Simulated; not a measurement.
Input:
A basis named .json is the Basis Set Exchange file of that set.

Input:
```yaml
crystal:
  periodic: [false, false, false]
  atoms:
    - {symbol: Sn, position_ang: [0.00378520, -0.00760864, 0.66407584]}
    - {symbol: Cl, position_ang: [1.25285879, 1.47717469, -0.96695857]}
    - {symbol: Cl, position_ang: [-1.26399173, -1.45479634, -0.98620567]}
basis:
  gaussian:
    orbitals: def2-QZVPP.json
hamiltonian:
  xc: pbe
total_charge: -1
magnetization: {spin_polarized: true, initial_magnetization: 1}
correlation: {method: rpa, electrons: outside_noble_gas}
```

Predict the final energy.

-1133.39161 Eh (RPA@PBE/def2-QZVPP). The basis has 222 functions.
